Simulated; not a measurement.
An input meant for [NbO3(OH)]2- (NbO₄H²⁻) (charge -2, singlet; atoms displaced at random, 0.03 Å in each coordinate; with a point charge).

```yaml
crystal:
  periodic: [false, false, false]
  atoms:
    - {symbol: Nb, position_ang: [0.289120, 0.308273, 0.285906]}
    - {symbol: O, position_ang: [0.057964, 0.248548, 2.098004]}
    - {symbol: O, position_ang: [2.028296, 0.387658, -0.191274]}
    - {symbol: O, position_ang: [-0.725519, 1.667861, -0.500450]}
    - {symbol: O, position_ang: [-0.539646, -1.460754, -0.553944]}
    - {symbol: H, position_ang: [-1.256410, -1.205010, -1.165600]}
basis:
  gaussian: {orbitals: def2-SVP, final_grid: {core_spheres: 5, valence_spheres: 4, degree: 11}, point_charges: [{charge: -1.00, position_ang: [6.544, 0.770, 0.372]}]}
total_charge: -2
magnetization: {spin_polarized: true, initial_magnetization: 3}
hamiltonian: {xc: {name: PBEsol}, dispersion: d4}
accuracy: high
```

```sh
$ dft run in.yaml --threads 4 --pin off --events-out ev --progress --plain --max-ram 3916MiB
```

(1) Predict how the program answers.

## Answers

(1) The program refused the input. The number of unpaired electrons doesn't fit the electron count.
```
Error: a molecule whose nuclei and cores have a total charge of 46 cannot have a net charge of -2 together with 3 unpaired electrons
```

Timing: the run behind this (6 atoms in its input) lasted 0.05 s of wall time on 4 threads of Arm Neoverse V1. The host was shared with other jobs. The program was a development build.
